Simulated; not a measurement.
**Nudged elastic band run: ClFH4HfO3**

Input file:

```yaml
crystal:
  periodic: [false, false, false]
  atoms:
    - { symbol: Hf, position_ang: [-0.169315, -0.300588, 0.052779] }
    - { symbol: F, position_ang: [0.123467, 0.144856, 1.953504] }
    - { symbol: O, position_ang: [1.5514, -0.536101, -0.798758] }
    - { symbol: H, position_ang: [2.377755, -0.554963, -1.29498] }
    - { symbol: O, position_ang: [-1.173262, 1.133045, -0.772833] }
    - { symbol: H, position_ang: [-1.516877, 1.888318, -1.263946] }
    - { symbol: O, position_ang: [-1.184606, -1.951949, -0.017804] }
    - { symbol: H, position_ang: [-1.699112, -2.7151, -0.306221] }
    - { symbol: Cl, position_ang: [1.726525, 2.83387, 1.903535] }
    - { symbol: H, position_ang: [1.075227, 1.732713, 2.196125] }
basis:
  gaussian: { orbitals: def2-SVP }
hamiltonian:
  xc: revpbe
neb:
  order_check: false
  images: 5
  f_tol: 0.03
  max_iterations: 60
  final_atoms:
    - { symbol: Hf, position_ang: [0.29418618, 0.1743441, 0.03581776] }
    - { symbol: F, position_ang: [-0.86660173, 0.75551626, 2.15234971] }
    - { symbol: O, position_ang: [1.53616265, -0.11787591, -1.42109694] }
    - { symbol: H, position_ang: [2.07673245, -0.71557078, -1.95561314] }
    - { symbol: O, position_ang: [-1.06255267, 1.33028133, -0.7567486] }
    - { symbol: H, position_ang: [-1.29452162, 1.7406386, -1.60323156] }
    - { symbol: O, position_ang: [-0.33335658, -1.62341999, 0.43998644] }
    - { symbol: H, position_ang: [-1.08183304, -2.21072814, 0.61689538] }
    - { symbol: Cl, position_ang: [1.85346584, 1.24239242, 1.68259497] }
    - { symbol: H, position_ang: [-0.01047949, 1.09852311, 2.46044697] }
  initial_path:
    images:
      - { positions_ang: [[-0.169315, -0.300588, 0.052779], [0.123467, 0.144856, 1.953504], [1.5514, -0.536101, -0.798758], [2.377755, -0.554963, -1.29498], [-1.173262, 1.133045, -0.772833], [-1.516877, 1.888318, -1.263946], [-1.184606, -1.951949, -0.017804], [-1.699112, -2.7151, -0.306221], [1.726525, 2.83387, 1.903535], [1.075227, 1.732713, 2.196125]] }
      - { positions_ang: [[-0.11355614, -0.2011451, 0.03643017], [0.0903635, 0.10720549, 2.08011426], [1.68162919, -0.36236502, -0.76829212], [2.3371966, -0.69297887, -1.13452625], [-1.10978047, 1.31463432, -0.74832043], [-1.65902374, 1.74058429, -1.14513752], [-1.11861525, -1.86797302, -0.22844142], [-1.61042372, -2.52798559, -0.15931756], [1.64744451, 2.6355542, 1.55017277], [0.96596752, 1.52857031, 2.1687191]] }
      - { positions_ang: [[-0.05779727, -0.1017022, 0.02008134], [0.05726, 0.06955497, 2.20672451], [1.81185838, -0.18862903, -0.73782624], [2.2966382, -0.83099473, -0.9740725], [-1.04629895, 1.49622363, -0.72380786], [-1.80117048, 1.59285057, -1.02632903], [-1.0526245, -1.78399704, -0.43907883], [-1.52173544, -2.34087118, -0.01241412], [1.56836402, 2.43723839, 1.19681053], [0.85670805, 1.32442761, 2.1413132]] }
      - { positions_ang: [[-0.00203841, -0.00225929, 0.00373251], [0.02415649, 0.03190446, 2.33333477], [1.94208757, -0.01489305, -0.70736036], [2.25607979, -0.9690106, -0.81361874], [-0.98281742, 1.67781295, -0.69929529], [-1.94331722, 1.44511686, -0.90752055], [-0.98663375, -1.70002106, -0.64971625], [-1.43304716, -2.15375677, 0.13448932], [1.48928352, 2.23892259, 0.8434483], [0.74744857, 1.12028492, 2.1139073]] }
      - { positions_ang: [[0.09670312, 0.0566085, 0.0144276], [-0.27276291, 0.27310839, 2.27300642], [1.80677926, -0.04922067, -0.94527255], [2.19629735, -0.88453066, -1.19428354], [-1.00939583, 1.56196907, -0.71844639], [-1.72705202, 1.5436241, -1.13942422], [-0.76887469, -1.67448737, -0.28648202], [-1.31597579, -2.17274723, 0.29529134], [1.61067763, 1.90674587, 1.12316386], [0.49480588, 1.11303098, 2.22942053]] }
      - { positions_ang: [[0.19544465, 0.1154763, 0.02512268], [-0.56968232, 0.51431233, 2.21267806], [1.67147096, -0.08354829, -1.18318475], [2.1365149, -0.80005072, -1.57494834], [-1.03597425, 1.4461252, -0.73759749], [-1.51078682, 1.64213135, -1.37132789], [-0.55111563, -1.64895368, 0.07675221], [-1.19890441, -2.19173768, 0.45609336], [1.73207174, 1.57456915, 1.40287941], [0.24216319, 1.10577705, 2.34493375]] }
      - { positions_ang: [[0.29418618, 0.1743441, 0.03581776], [-0.86660173, 0.75551626, 2.15234971], [1.53616265, -0.11787591, -1.42109694], [2.07673245, -0.71557078, -1.95561314], [-1.06255267, 1.33028133, -0.7567486], [-1.29452162, 1.7406386, -1.60323156], [-0.33335658, -1.62341999, 0.43998644], [-1.08183304, -2.21072814, 0.61689538], [1.85346584, 1.24239242, 1.68259497], [-0.01047949, 1.09852311, 2.46044697]] }
```

Run as:

```bash
$ dft run input.yaml --threads 4 --pin off --max-ram 5120MiB --backend cpu --events-out ev --progress --plain --runs-dir out
```

Output, in part (warnings, iteration lines, the closing report on the highest movable image, with atoms numbered from 0):

```
NEB end point (image 0): max|allowed force component| = 2.284e-2 eV/Å (the criterion of neb.relax_end_points is 1.000e-2)
NEB end point (image 6): max|allowed force component| = 1.731e-2 eV/Å (the criterion of neb.relax_end_points is 1.000e-2)
NEB iter   1: max|band force component| = 1.264e1 eV/Å  barrier→ = 3.2858 eV  barrier← = 3.2026 eV  Δτ_max = 0.2000 Å  (215 SCF iters)
NEB iter   2: max|band force component| = 1.633e0 eV/Å  barrier→ = 1.2999 eV  barrier← = 1.2167 eV  Δτ_max = 0.2000 Å  (183 SCF iters)
NEB iter   3: max|band force component| = 1.035e0 eV/Å  barrier→ = 0.8549 eV  barrier← = 0.7717 eV  Δτ_max = 0.2000 Å  (177 SCF iters)
NEB iter   4: max|band force component| = 5.595e-1 eV/Å  barrier→ = 0.5199 eV  barrier← = 0.4367 eV  Δτ_max = 0.1992 Å  (162 SCF iters)
NEB iter   5: max|band force component| = 3.503e-1 eV/Å  barrier→ = 0.3845 eV  barrier← = 0.3013 eV  CI = image 3  Δτ_max = 0.1082 Å  (161 SCF iters)
NEB iter   6: max|band force component| = 3.082e-1 eV/Å  barrier→ = 0.3561 eV  barrier← = 0.2729 eV  CI = image 3  Δτ_max = 0.0849 Å  (156 SCF iters)
NEB iter   7: max|band force component| = 1.298e-1 eV/Å  barrier→ = 0.3414 eV  barrier← = 0.2582 eV  CI = image 3  Δτ_max = 0.0898 Å  (157 SCF iters)
NEB iter   8: max|band force component| = 1.698e-1 eV/Å  barrier→ = 0.3283 eV  barrier← = 0.2451 eV  CI = image 3  Δτ_max = 0.0453 Å  (148 SCF iters)
NEB iter   9: max|band force component| = 1.082e-1 eV/Å  barrier→ = 0.3191 eV  barrier← = 0.2358 eV  CI = image 3  Δτ_max = 0.0452 Å  (149 SCF iters)
NEB iter  10: max|band force component| = 7.737e-2 eV/Å  barrier→ = 0.3114 eV  barrier← = 0.2282 eV  CI = image 3  Δτ_max = 0.0453 Å  (148 SCF iters)
NEB iter  11: max|band force component| = 1.149e-1 eV/Å  barrier→ = 0.3053 eV  barrier← = 0.2221 eV  CI = image 3  Δτ_max = 0.0227 Å  (147 SCF iters)
NEB iter  12: max|band force component| = 1.397e-1 eV/Å  barrier→ = 0.3026 eV  barrier← = 0.2194 eV  CI = image 3  Δτ_max = 0.0114 Å  (151 SCF iters)
NEB iter  13: max|band force component| = 5.579e-2 eV/Å  barrier→ = 0.3016 eV  barrier← = 0.2184 eV  CI = image 3  Δτ_max = 0.0226 Å  (155 SCF iters)
NEB iter  14: max|band force component| = 1.347e-1 eV/Å  barrier→ = 0.2996 eV  barrier← = 0.2163 eV  CI = image 3  Δτ_max = 0.0113 Å  (150 SCF iters)
NEB iter  15: max|band force component| = 6.806e-2 eV/Å  barrier→ = 0.2986 eV  barrier← = 0.2153 eV  CI = image 3  Δτ_max = 0.0226 Å  (154 SCF iters)
NEB iter  16: max|band force component| = 6.370e-2 eV/Å  barrier→ = 0.2967 eV  barrier← = 0.2135 eV  CI = image 3  Δτ_max = 0.0225 Å  (151 SCF iters)
NEB iter  17: max|band force component| = 4.942e-2 eV/Å  barrier→ = 0.2948 eV  barrier← = 0.2116 eV  CI = image 3  Δτ_max = 0.0450 Å  (154 SCF iters)
NEB iter  18: max|band force component| = 7.371e-2 eV/Å  barrier→ = 0.2915 eV  barrier← = 0.2083 eV  CI = image 3  Δτ_max = 0.0227 Å  (147 SCF iters)
NEB iter  19: max|band force component| = 8.209e-2 eV/Å  barrier→ = 0.2900 eV  barrier← = 0.2067 eV  CI = image 3  Δτ_max = 0.0113 Å  (151 SCF iters)
NEB iter  20: max|band force component| = 6.211e-2 eV/Å  barrier→ = 0.2892 eV  barrier← = 0.2060 eV  CI = image 3  Δτ_max = 0.0113 Å  (155 SCF iters)
NEB iter  21: max|band force component| = 3.772e-2 eV/Å  barrier→ = 0.2884 eV  barrier← = 0.2052 eV  CI = image 3  Δτ_max = 0.0227 Å  (152 SCF iters)
NEB iter  22: max|band force component| = 1.157e-1 eV/Å  barrier→ = 0.2870 eV  barrier← = 0.2037 eV  CI = image 3  Δτ_max = 0.0113 Å  (152 SCF iters)
NEB iter  23: max|band force component| = 3.439e-2 eV/Å  barrier→ = 0.2862 eV  barrier← = 0.2030 eV  CI = image 3  Δτ_max = 0.0226 Å  (153 SCF iters)
NEB iter  24: max|band force component| = 9.399e-2 eV/Å  barrier→ = 0.2850 eV  barrier← = 0.2018 eV  CI = image 3  Δτ_max = 0.0113 Å  (151 SCF iters)
NEB iter  25: max|band force component| = 3.757e-2 eV/Å  barrier→ = 0.2844 eV  barrier← = 0.2012 eV  CI = image 3  Δτ_max = 0.0226 Å  (154 SCF iters)
NEB iter  26: max|band force component| = 1.600e-1 eV/Å  barrier→ = 0.2834 eV  barrier← = 0.2002 eV  CI = image 3  Δτ_max = 0.0113 Å  (151 SCF iters)
NEB iter  27: max|band force component| = 3.328e-2 eV/Å  barrier→ = 0.2830 eV  barrier← = 0.1998 eV  CI = image 3  Δτ_max = 0.0226 Å  (156 SCF iters)
NEB iter  28: max|band force component| = 5.343e-2 eV/Å  barrier→ = 0.2821 eV  barrier← = 0.1989 eV  CI = image 3  Δτ_max = 0.0113 Å  (150 SCF iters)
NEB iter  29: max|band force component| = 2.232e-2 eV/Å  barrier→ = 0.2818 eV  barrier← = 0.1986 eV  CI = image 3  Δτ_max = 0.0226 Å  (154 SCF iters)
NEB iter  30: max|band force component| = 2.305e-2 eV/Å  barrier→ = 0.2811 eV  barrier← = 0.1979 eV  CI = image 3  Δτ_max = 0.0439 Å  (31 SCF iters)
NEB iter  31: max|band force component| = 3.904e-2 eV/Å  barrier→ = 0.2800 eV  barrier← = 0.1967 eV  CI = image 3  Δτ_max = 0.0454 Å  (29 SCF iters)
NEB iter  32: max|band force component| = 1.332e-1 eV/Å  barrier→ = 0.2792 eV  barrier← = 0.1960 eV  CI = image 3  Δτ_max = 0.0228 Å  (147 SCF iters)
NEB iter  33: max|band force component| = 2.568e-2 eV/Å  barrier→ = 0.2789 eV  barrier← = 0.1956 eV  CI = image 3  Δτ_max = 0.0000 Å  (302 SCF iters)
Total energy: -22745.47482117 eV, -835.8807822415 hartree
Atom 0 at     0.095939     0.133243     0.147122 Å, force     0.001857     0.001547    -0.001978 eV/Å
Atom 1 at     0.072320     0.112387     2.314220 Å, force     0.003194     0.000415     0.001806 eV/Å
Atom 2 at     1.660817    -0.203814    -0.955116 Å, force     0.001585     0.003085     0.001706 eV/Å
Atom 3 at     2.109248    -0.858774    -1.508812 Å, force    -0.000808    -0.002595    -0.000111 eV/Å
Atom 4 at    -1.179918     1.271215    -0.763646 Å, force    -0.005171    -0.003597     0.001403 eV/Å
Atom 5 at    -1.502658     1.744239    -1.542358 Å, force     0.003283     0.005612    -0.002719 eV/Å
Atom 6 at    -0.759749    -1.601105     0.147799 Å, force     0.010515    -0.008608     0.000301 eV/Å
Atom 7 at    -1.421212    -2.303733     0.125482 Å, force    -0.010474     0.004739     0.000129 eV/Å
Atom 8 at     1.355725     2.236626     1.423975 Å, force    -0.005162     0.003247    -0.003518 eV/Å
Atom 9 at     0.680690     1.143818     2.262736 Å, force     0.001181    -0.003846     0.002980 eV/Å
Dipole moment:    -0.276595    -0.448496    -0.490487 e Å
```

The forces met the threshold. The band force fell under the threshold earlier too, but the program's further tests of the path sent the band on. A vibrational analysis at the climbing image gives one clearly imaginary mode, 175i cm⁻¹: a first-order saddle point. The orbitals stay closed-shell, which can raise the energy where a bond breaks towards radicals; this wasn't checked here.

Final band (atoms are numbered from 1 in the order of the input):

```json
{"image": "0", "path coordinate (Å)": "0.00", "energy (kcal/mol)": "0.0", "Cl9–H10 (Å)": "1.31", "Hf1–Cl9 (Å)": "4.10", "F2–H10 (Å)": "1.87"}
{"image": "1", "path coordinate (Å)": "0.62", "energy (kcal/mol)": "1.0", "Cl9–H10 (Å)": "1.32", "Hf1–Cl9 (Å)": "3.68", "F2–H10 (Å)": "1.77"}
{"image": "2", "path coordinate (Å)": "1.24", "energy (kcal/mol)": "3.6", "Cl9–H10 (Å)": "1.34", "Hf1–Cl9 (Å)": "3.16", "F2–H10 (Å)": "1.61"}
{"image": "3", "path coordinate (Å)": "1.86", "energy (kcal/mol)": "6.4", "Cl9–H10 (Å)": "1.53", "Hf1–Cl9 (Å)": "2.76", "F2–H10 (Å)": "1.20"}
{"image": "4", "path coordinate (Å)": "2.60", "energy (kcal/mol)": "4.9", "Cl9–H10 (Å)": "1.82", "Hf1–Cl9 (Å)": "2.59", "F2–H10 (Å)": "1.02"}
{"image": "5", "path coordinate (Å)": "3.35", "energy (kcal/mol)": "3.1", "Cl9–H10 (Å)": "1.92", "Hf1–Cl9 (Å)": "2.54", "F2–H10 (Å)": "0.99"}
{"image": "6", "path coordinate (Å)": "4.10", "energy (kcal/mol)": "1.9", "Cl9–H10 (Å)": "2.02", "Hf1–Cl9 (Å)": "2.51", "F2–H10 (Å)": "0.97"}
```

The run took 4.9 min on 4 threads of Arm Neoverse V1 (shared host), peak memory 0.2 GiB.
